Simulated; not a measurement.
The cerium ion Ce38+, configuration [Ar] 3d2. All-electron calculation, scalar-relativistic Kohn-Sham, revPBE, spin-polarised, spherical densities, finite nucleus; open shells are filled with parallel spins first (spin-orbit coupling, left out, can overturn this in heavy ions); Fermi nuclear charge, rms radius 4.8771 fm. Program: a radial shooting solver on a logarithmic mesh with Libxc functionals.

Normalised radial functions P(r) = r R(r), r in bohr:

| r | 3p up |
|---|---|
| 0.002236 | 0.0172 |
| 0.003205 | 0.0321 |
| 0.004557 | 0.0587 |
| 0.006531 | 0.1080 |
| 0.009287 | 0.1924 |
| 0.01331 | 0.3366 |
| 0.01908 | 0.5609 |
| 0.02713 | 0.8584 |
| 0.03889 | 1.1784 |
| 0.05574 | 1.3219 |
| 0.07925 | 0.9832 |
| 0.1136 | -0.0712 |
| 0.1615 | -1.4580 |
| 0.2315 | -2.2106 |
| 0.3318 | -1.6351 |
| 0.4718 | -0.5969 |
| 0.6763 | -0.0833 |
| 0.9694 | -0.0031 |
| 1.378 | 0.0000 |

3p up: eigenvalue -2894.3 eV, 1 radial node at r = 0.111 bohr, <r> = 0.254 bohr, 90 % of the charge inside 0.376 bohr.

Timing: the run behind this took 0.14 s on one thread (processor not recorded).
